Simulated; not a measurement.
Q: These are the eigenvalues of the occupied orbitals of an atom or ion with whole-number occupations (eV). Calculated with a radial shooting solver on a logarithmic mesh with Libxc functionals: Dirac Kohn-Sham, relativistic LDA (MacDonald-Vosko exchange, VWN5 correlation), spin-unpolarised, spherical densities, finite nucleus; Fermi nuclear charge, rms radius of each element as measured or else 0.836 A^(1/3) + 0.57 fm.

orbital  eigenvalue
1s1/2     -204152.0
2s1/2     -42201.27
2p1/2     -41233.93
2p3/2     -28851.29
3s1/2     -11534.56
3p1/2     -11043.06
3p3/2     -8028.796
3d3/2     -7244.803
3d5/2     -6743.697
4s1/2     -3478.702
4p1/2     -3232.506
4p3/2     -2364.527
4d3/2     -1979.019
4d5/2     -1842.023
4f5/2     -1334.107
4f7/2     -1293.224
5s1/2     -1068.457
5p1/2     -955.7745
5p3/2     -700.3171
5d3/2     -535.3587
5d5/2     -499.4908
6s1/2     -356.4003
6p1/2     -312.8587
5f5/2     -301.4711
5f7/2     -293.3169
6p3/2     -250.2147
6d3/2     -193.3340

Which element is it, and in what charge state? The configuration may be excited.

A: Z = 115, moscovium, charge +12: Mc12+ in [Hg] 5f14 6p(1/2: 2, 3/2: 3) 6d(3/2: 4, 5/2: 0). The list shows which subshells hold electrons but not how many an open one holds; the 1s level, -7502.4 hartree, gives Z - s = 122.5 by -(Z - s)^2/2, which with screening and relativity narrows Z to a few neighbours, and the depths of the outer levels then fix element, charge and occupations together.

Timing: the run behind this needed 0.18 s (wall time) on one thread (processor not recorded).
